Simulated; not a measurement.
Results of a calculation; reference values are marked as such.
Question: All-electron atom: Cm XXX in [Kr] 4d10 4f14 5s2 5p5. Code: a radial shooting solver on a logarithmic mesh with Libxc functionals. Model: Dirac Kohn-Sham, LB94 model potential, spin-unpolarised, spherical densities, finite nucleus; open shells fill j = l - 1/2 first; Fermi nuclear charge, rms radius 5.8153 fm. Some entries of the table are withheld. Estimate them.

orbital,occ.,eigenvalue (eV),<1/r> (bohr^-1),<r> (bohr)
1s1/2,2,-129579.3,132.5,0.01279
2s1/2,2,-25297.85,33.87,0.05281
2p1/2,2,-24509.31,33.93,0.04243
2p3/2,4,-19734.69,23.99,0.05323
3s1/2,2,-7083.941,12.27,0.1376
3p1/2,2,-6713.897,(1),(2)
3p3/2,4,-5599.730,(3),(4)
3d3/2,4,-5006.354,9.485,0.1273
3d5/2,6,-4785.247,8.977,0.1329
4s1/2,2,-2428.737,5.286,0.2971
4p1/2,2,-2257.909,5.193,0.2941
4p3/2,4,-1958.285,4.285,0.3307
4d3/2,4,-1683.797,4.126,0.3244
4d5/2,6,-1628.783,3.948,0.3349
4f5/2,6,(5),3.725,0.3166
4f7/2,8,(6),3.658,0.3215
5s1/2,2,-1110.886,2.557,0.5774
5p1/2,2,-1037.690,2.476,0.5886
5p3/2,3,-945.2694,2.156,0.6456

Answer: 
(1) 3p1/2 <1/r> (bohr^-1): 12.21
(2) 3p1/2 <r> (bohr): 0.1288
(3) 3p3/2 <1/r> (bohr^-1): 9.576
(4) 3p3/2 <r> (bohr): 0.1480
(5) 4f5/2 eigenvalue (eV): -1268.657
(6) 4f7/2 eigenvalue (eV): -1253.364

Time and hardware: the run behind this took 0.18 s of wall time on one thread (processor not recorded).
